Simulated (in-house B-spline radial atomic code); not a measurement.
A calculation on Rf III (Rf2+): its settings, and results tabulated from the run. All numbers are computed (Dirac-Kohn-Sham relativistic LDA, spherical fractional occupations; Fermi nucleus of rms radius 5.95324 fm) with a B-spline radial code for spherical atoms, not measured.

Command:
```bash
python run_scf.py task.json out
```
Settings (nuclear radius in fm, mass in u):
```
Z                104
configuration    [Rn] 5f14 7s2
hamiltonian      dirac
method           lda_x_rel,vwn
spin_polarised   False
nucleus          fermi
rms_radius       5.95324
atomic_mass      267.12179
speed_of_light   137.035999084
```

Output (hartree, bohr):
```
 radial grid: 80 intervals, B-splines of order 8, outer radius 60 bohr

 iter        energy (Eh)    residual
    1      -38578.107758    3.82e+00
    2      -38583.188852    3.92e-01
    3      -38584.677351    1.20e-01
    4      -38584.831881    5.62e-02
    5      -38584.813230    3.21e-02
    6      -38584.832015    2.30e-02
    7      -38584.848384    2.65e-03
    8      -38584.848592    9.18e-05
    9      -38584.848592    4.09e-06
   10      -38584.848592    3.86e-07

 total energy                    -38584.84859
 kinetic                           50883.6894
 electron-nucleus                -103045.1606
 Hartree                           14053.0689
 exchange-correlation               -476.4462

 first-order corrections (not in the total)
   Gaunt                            65.7759
   retardation                      -6.8159
   frequency dependence             -1.7718
   self-energy                      58.6342
   Uehling                         -18.0033
   Wichmann-Kroll                    1.0836
   recoil                            0.0417

 orbital      occ     eigenvalue          <r>       <r^2>       <1/r>     <1/r^3>     <1/r^2>       r_max    small
 1s1/2      2.000     -5725.4143    0.0113141 0.000183474     154.735           -     73180.8    0.006405  1.69e-01
 2s1/2      2.000     -1124.4923     0.046516  0.00264135     40.3884           -     13187.2     0.04002  4.10e-02
 2p1/2      2.000     -1091.2195    0.0368652  0.00175752     40.5104           -     4471.39     0.02733  4.13e-02
 2p3/2      4.000      -831.7358    0.0487978  0.00290669     26.2157     55028.1     949.088     0.03791  3.29e-02
 3s1/2      2.000      -295.3199     0.121969   0.0172075     14.4449           -     3197.21      0.1139  1.43e-02
 3p1/2      2.000      -279.6216      0.11353   0.0152021     14.3921           -     1141.11      0.1044  1.43e-02
 3p3/2      4.000      -217.8526     0.134815   0.0211716     10.5764     14433.6     245.795      0.1251  1.18e-02
 3d3/2      4.000      -193.3589     0.115297   0.0156094     10.4896     2609.25     139.632     0.09505  1.18e-02
 3d5/2      6.000      -181.7931     0.121331   0.0171585     9.82932     1852.49     118.895      0.1003  1.12e-02
 4s1/2      2.000       -80.9440     0.262317    0.077902     6.19593           -     914.911       0.252  5.46e-03
 4p1/2      2.000       -73.4994     0.258517   0.0763128      6.0975           -     324.933      0.2466  5.37e-03
 4p3/2      4.000       -56.4136     0.298564    0.101293     4.78736     4073.41     71.2261      0.2854  4.39e-03
 4d3/2      4.000       -44.7358     0.290903   0.0974789     4.62335     710.078     39.2545      0.2713  4.18e-03
 4d5/2      6.000       -41.7584     0.302115    0.104898     4.38866     487.828     33.5163      0.2818  3.97e-03
 5s1/2      2.000       -19.6970     0.527307      0.3113     2.84098           -     262.961      0.5078  1.96e-03
 5p1/2      2.000       -16.5241     0.540252    0.328261      2.7319           -     90.1545      0.5158  1.86e-03
 5p3/2      4.000       -11.9136     0.623456    0.436708     2.22091     1090.19     19.8857      0.5916  1.47e-03
 4f5/2      6.000       -26.2868     0.282827   0.0927083     4.16502     129.325      20.863      0.2329  3.63e-03
 4f7/2      8.000       -25.4367      0.28813   0.0960624     4.07697     118.809     19.8876      0.2373  3.54e-03
 5d3/2      4.000        -7.2826     0.673693    0.515637     2.00643     165.531     9.91348      0.6202  1.25e-03
 5d5/2      6.000        -6.6050     0.701446    0.558956      1.9086     111.062     8.41348      0.6435  1.16e-03
 6s1/2      2.000        -3.4963      1.14622     1.46742     1.18873           -     54.5917       1.052  4.90e-04
 6p1/2      2.000        -2.5045       1.2584     1.77901     1.06835           -     16.2587       1.128  4.03e-04
 6p3/2      4.000        -1.7489      1.51882     2.59398    0.851502     165.281     3.29757       1.342  2.75e-04
 5f5/2      6.000        -1.3979     0.924049     1.02387     1.43201     17.6416     3.53014      0.7354  6.96e-04
 5f7/2      8.000        -1.2874     0.952637     1.09179     1.38884     15.6915     3.29689      0.7513  6.61e-04
 7s1/2      2.000        -0.7557      2.82601     8.88926    0.448162           -     7.69784       2.545  8.06e-05
```


For the Dirac Hamiltonian the kinetic term is c α·p + (β - 1)c².

Cost: the calculation behind this needed 1.7 s on one thread (processor not recorded).
